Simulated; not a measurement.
Species: Xe. Configuration: [Kr] 4d10 5s2 5p4 6s2 (not the ground configuration).

Method: Dirac Kohn-Sham, revPBE, spin-unpolarised, spherical densities, point nucleus; open shells are shared between the two j in proportion to 2j + 1; computed with a radial shooting solver on a logarithmic mesh with Libxc functionals.

Energy parts (hartree):
| part | energy |
|---|---|
| total | -7449.78466 |
| kinetic | 7915.18386 |
| electron-nucleus | -18097.12658 |
| Hartree | 2919.20296 |
| exchange-correlation | -187.04490 |

Orbitals (lengths in bohr, moments of r in powers of bohr; r(max) is where P^2 peaks):
| orbital | occ. | eigenvalue (hartree) | <r^2> | r(max) | <1/r> | <r^4> | small-component weight |
|---|---|---|---|---|---|---|---|
| 1s1/2 | 2 | -1262.648 | 0.0009635 | 0.01715 | 58.12 | 2.434e-06 | 3.96e-02 |
| 2s1/2 | 2 | -196.7406 | 0.01543 | 0.09709 | 13.59 | 0.0004111 | 8.50e-03 |
| 2p1/2 | 2 | -184.8387 | 0.01139 | 0.07439 | 13.57 | 0.0002618 | 8.53e-03 |
| 2p3/2 | 4 | -172.9093 | 0.01267 | 0.07927 | 12.47 | 0.0003165 | 8.08e-03 |
| 3s1/2 | 2 | -40.52911 | 0.1072 | 0.2791 | 4.860 | 0.01747 | 2.54e-03 |
| 3p1/2 | 2 | -35.58651 | 0.1019 | 0.2656 | 4.770 | 0.01658 | 2.48e-03 |
| 3p3/2 | 4 | -33.32030 | 0.1099 | 0.2764 | 4.499 | 0.01918 | 2.36e-03 |
| 3d3/2 | 4 | -24.63387 | 0.09193 | 0.2242 | 4.355 | 0.01542 | 2.24e-03 |
| 3d5/2 | 6 | -24.15497 | 0.09423 | 0.2273 | 4.286 | 0.01614 | 2.20e-03 |
| 4s1/2 | 2 | -7.60490 | 0.5800 | 0.6615 | 1.967 | 0.4935 | 7.37e-04 |
| 4p1/2 | 2 | -5.85545 | 0.6333 | 0.6773 | 1.858 | 0.6074 | 6.74e-04 |
| 4p3/2 | 4 | -5.40390 | 0.6810 | 0.7014 | 1.771 | 0.7029 | 6.36e-04 |
| 4d3/2 | 4 | -2.57519 | 0.8803 | 0.7436 | 1.529 | 1.305 | 4.95e-04 |
| 4d5/2 | 6 | -2.50209 | 0.9022 | 0.7519 | 1.507 | 1.372 | 4.85e-04 |
| 5s1/2 | 2 | -1.01981 | 3.631 | 1.603 | 0.7308 | 19.66 | 1.42e-04 |
| 5p1/2 | 1.33333 | -0.59897 | 4.866 | 1.795 | 0.6286 | 37.16 | 1.07e-04 |
| 5p3/2 | 2.66667 | -0.54433 | 5.291 | 1.866 | 0.6000 | 44.14 | 9.93e-05 |
| 6s1/2 | 2 | -0.11109 | 29.72 | 4.533 | 0.2433 | 1345 | 1.76e-05 |

The highest occupied level is 6s1/2 at -3.023 eV. Summed over all electrons, <r^2> = 103.3 bohr^2, which gives a Langevin (diamagnetic) susceptibility term of -81.8 x 10^-6 cm^3/mol.

The run behind this took 0.11 s on one thread (processor not recorded).
